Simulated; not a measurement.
Two isomers of C3H10BN: A = `CB(C)CN`, B = `CBC(C)N`.

Gas-phase electronic energies from the program, PBE0-D4/def2-TZVP geometries. CCSD(T)/CBS adds triple-zeta CCSD(T) − MP2 to the extrapolated MP2 energy (def2 sets, frozen cores). Functionals use def2-TZVPP. B3LYP here is the variant with VWN-RPA as its local correlation; programs differ in this. One conformer a species, not always the lowest.

Problem. Which isomer does CCSD(T)/CBS put lower? Give the gap. (Best estimate.)

Solution. The calculation gave: A, by 11.5 kcal/mol.

Problem. Give E(B) − E(A) in kcal/mol with B3LYP-D4, HF/def2-TZVPP, MP2/def2-TZVPP, B3LYP, PBE0-D4, B2PLYP, CCSD(T)/def2-TZVPP. (An estimate is asked.)

Solution. Computed: B3LYP-D4 12.0, HF/def2-TZVPP 10.9, MP2/def2-TZVPP 11.3, B3LYP 12.2, PBE0-D4 12.4, B2PLYP 11.8, CCSD(T)/def2-TZVPP 11.3. None reverses the order clearly.

Largest T1 diagnostic: 0.010.

Wall times of runs on species here (15 atoms): PBE0-D4/def2-TZVPP single point (2 runs), 3 to 3.4 s each; CCSD(T)/def2-TZVPP single point (2 runs), 13 to 15 min each. They ran on 4 threads of Arm Neoverse V1 or Arm Neoverse V2. The hosts were shared, and the program was a development build.
